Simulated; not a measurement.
Species: Pd12+. Configuration: [Ar] 3d9.75 4s2 4p4 5s0.25 (fractional occupations, a model configuration). All-electron calculation, scalar-relativistic Kohn-Sham, PBEsol, spin-polarised, spherical densities, finite nucleus; open shells are filled with parallel spins first (spin-orbit coupling, left out, can overturn this in heavy ions); Fermi nuclear charge, rms radius 4.5318 fm. Program: a radial shooting solver on a logarithmic mesh with Libxc functionals.

Local quantities along the radius. ELF = 1/(1 + alpha^2) is the electron localisation function; alpha = (tau - tau_W)/tau_unif compares the Pauli kinetic energy density with that of the uniform gas (summed over spins). tau is taken from the large components.

r (bohr)	ELF	alpha
0.001624	0.999	0.02250
0.002131	0.999	0.02320
0.002775	0.999	0.02458
0.003613	0.999	0.02692
0.004743	0.999	0.03084
0.006176	0.999	0.03697
0.008106	0.998	0.04752
0.01056	0.996	0.06551
0.01385	0.990	0.1008
0.01804	0.971	0.1717
0.02349	0.902	0.3299
0.03083	0.673	0.6973
0.04015	0.381	1.274
0.0527	0.327	1.435
0.06862	0.534	0.9345
0.09007	0.744	0.5868
0.1173	0.731	0.6059
0.1527	0.445	1.118
0.2005	0.302	1.519
0.261	0.598	0.8194
0.3426	0.778	0.5344
0.4461	0.635	0.7580
0.5856	0.228	1.843
0.7625	0.461	1.081
0.9929	0.797	0.5043
1.303	0.446	1.115
1.697	0.068	3.717
2.228	0.108	2.869
2.9	0.292	1.556
3.807	0.285	1.585

On this mesh the ELF has minima near r = 0.046, 0.20, 0.59, 1.9 bohr, which separate the shells, and maxima near 0.10 (0.77), 0.34 (0.78), 0.99 (0.80).

The calculation behind this took 0.23 s of wall time on one thread of Arm Neoverse N1. The host was shared, so the time is rough.
